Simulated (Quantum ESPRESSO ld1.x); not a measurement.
Values are calculated unless marked as measured or tabulated.
The fermium ion Fm56+, configuration [Kr] 4d8.

Level of theory: Dirac Kohn-Sham, PBEsol, spin-unpolarised, spherical densities, point nucleus; open shells are shared between the two j in proportion to 2j + 1 (ld1.x of Quantum ESPRESSO 7.5).

Energy parts (eV):
| part | energy |
|---|---|
| total | -886225 |
| kinetic | 1167215 |
| electron-nucleus | -2216984 |
| Hartree | 175182 |
| exchange-correlation | -11637 |

Orbitals (lengths in bohr, moments of r in powers of bohr; r(90%) holds 90 % of the orbital's charge):
| orbital | occ. | eigenvalue (eV) | <r^4> | r(90%) |
|---|---|---|---|---|
| 1s1/2 | 2 | -145521 | 1.231e-07 | 0.0224 |
| 2s1/2 | 2 | -30490.4 | 0.00001594 | 0.0787 |
| 2p1/2 | 2 | -29562.6 | 8.887e-06 | 0.0677 |
| 2p3/2 | 4 | -23707.1 | 0.00001964 | 0.0828 |
| 3s1/2 | 2 | -10048.9 | 0.0005462 | 0.190 |
| 3p1/2 | 2 | -9639.23 | 0.0004551 | 0.182 |
| 3p3/2 | 4 | -8232.10 | 0.0007914 | 0.209 |
| 3d3/2 | 4 | -7625.67 | 0.0004844 | 0.185 |
| 3d5/2 | 6 | -7354.39 | 0.0005628 | 0.192 |
| 4s1/2 | 2 | -4528.75 | 0.008379 | 0.372 |
| 4p1/2 | 2 | -4344.21 | 0.008068 | 0.370 |
| 4p3/2 | 4 | -3887.99 | 0.01228 | 0.410 |
| 4d3/2 | 3.2 | -3615.17 | 0.01091 | 0.400 |
| 4d5/2 | 4.8 | -3527.05 | 0.01211 | 0.411 |
| 5s1/2 | 0 | -2549.11 | 0.07183 | 0.632 |
| 5p1/2 | 0 | -2460.16 | 0.07313 | 0.636 |
| 5p3/2 | 0 | -2266.54 | 0.1011 | 0.688 |

The highest occupied level is 4d5/2 at -3527.0 eV. The density falls to 0.001 e/bohr^3 at r = 0.80 bohr. For comparison, the ionisation energy in NIST's Atomic Spectra Database is 3561 eV (theoretical). In exact Kohn-Sham theory the highest level is minus the ionisation energy, but local and semilocal functionals leave it too shallow, through self-interaction and a potential that decays too fast; potentials with the right tail come closer. Summed over all electrons, <r^2> = 1.752 bohr^2, which gives a Langevin (diamagnetic) susceptibility term of -1.39 x 10^-6 cm^3/mol.

Beside tabulated values, note that spin-unpolarised runs miss the spin-polarisation part of the exchange energy of open shells.

Cost: the calculation behind this took 0.63 s of wall time on one thread (processor not recorded).
